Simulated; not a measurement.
The numbers below are computed, except where a source is named.
Si2+, configuration [Ne] 3s1.5 3d0.5 (fractional occupations, a model configuration). Level of theory: Dirac Kohn-Sham, Wu-Cohen GGA, spin-unpolarised, spherical densities, finite nucleus; open shells are shared between the two j in proportion to 2j + 1; Fermi nuclear charge, rms radius 3.1224 fm (a radial shooting solver on a logarithmic mesh with Libxc functionals).

Unscreened Slater integrals over Kohn-Sham orbitals (hartree). Large and small components are both included.

| integral | value |
|---|---|
| F0(3d5/2,3d5/2) | 0.30888 |
| F2(3d5/2,3d5/2) | 0.15408 |
| F4(3d5/2,3d5/2) | 0.098457 |
| F0(3d5/2,3d3/2) | 0.30891 |
| F2(3d5/2,3d3/2) | 0.15409 |
| G2(3d5/2,3d3/2) | 0.15408 |
| G4(3d5/2,3d3/2) | 0.098456 |
| F0(3d5/2,3s1/2) | 0.36389 |
| G2(3d5/2,3s1/2) | 0.15326 |
| F0(3d5/2,2p3/2) | 0.41359 |
| F2(3d5/2,2p3/2) | 0.045406 |
| G1(3d5/2,2p3/2) | 0.022295 |
| G3(3d5/2,2p3/2) | 0.012426 |
| F0(3d3/2,3d3/2) | 0.30894 |
| F2(3d3/2,3d3/2) | 0.15410 |
| F0(3d3/2,3s1/2) | 0.36395 |
| G2(3d3/2,3s1/2) | 0.15329 |
| F0(3d3/2,2p3/2) | 0.41369 |
| F2(3d3/2,2p3/2) | 0.045444 |
| G1(3d3/2,2p3/2) | 0.022310 |
| G3(3d3/2,2p3/2) | 0.012435 |
| F0(3s1/2,3s1/2) | 0.46549 |
| F0(3s1/2,2p3/2) | 0.61594 |
| G1(3s1/2,2p3/2) | 0.045947 |
| F0(2p3/2,2p3/2) | 1.7174 |
| F2(2p3/2,2p3/2) | 0.78752 |

The calculation behind this needed 0.05 s (wall time) on one thread (processor not recorded).
